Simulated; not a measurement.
Reactions of C3H6ClNSi, SMILES `C[Si](C)(Cl)C#N`.

Gas-phase electronic energies from the program, PBE0-D4/def2-TZVP geometries. CCSD(T)/CBS adds triple-zeta CCSD(T) − MP2 to the extrapolated MP2 energy (def2 sets, frozen cores). This one scheme is used for every species, atoms too. Open shells (•) are unrestricted, without spin–orbit coupling. Spin–orbit coupling would lower the free atoms: a little for C, Cl, Si. One conformer a species, not always the lowest.

Q: Order these by ΔE at CCSD(T)/CBS, lowest first. (Best estimate.)
A. `C[Si](C)(Cl)C#N` + H–F → `C[Si](F)(Cl)C#N` + CH₄
B. `C[Si](C)(Cl)C#N` + PH₃ → `C[Si](C)(P)Cl` + `C#N`
C. `C[Si](C)(Cl)C#N` → 3 C• + Cl• + 6 H• + N• + Si•
D. `C[Si](C)(Cl)C#N` + H₂ → `C[SiH](C)C#N` + HCl
E. `C[Si](C)(Cl)C#N` + H–F → `C[Si](C)(F)C#N` + HCl
F. `C[Si](C)(Cl)C#N` + acetylene → `C#C[Si](C)(C)Cl` + `C#N`
G. `C[Si](C)(Cl)C#N` + H₂O → `C[Si](C)(O)Cl` + `C#N`
H. `C[Si](C)(Cl)C#N` + H₂O → `C[Si](O)(Cl)C#N` + CH₄

A: A (-31.6 kcal/mol), H (-24.1 kcal/mol), G (-14.7 kcal/mol), E (-9.2 kcal/mol), F (+0.5 kcal/mol), B (+5.4 kcal/mol), D (+20.0 kcal/mol), C (+1161.0 kcal/mol).

Largest T1 diagnostic: 0.014, for `C#N`.

Wall-clock times of runs on species here: PBE0-D4/def2-TZVP vibrational analysis (14 runs), 0.15 s to 4.1 min each. They ran on 2 to 4 threads of various AMD EPYC, Arm Neoverse and Intel Xeon processors (where recorded), plus one NVIDIA H100 GPU for one of the runs. Some shared hosts and GPUs; development build.
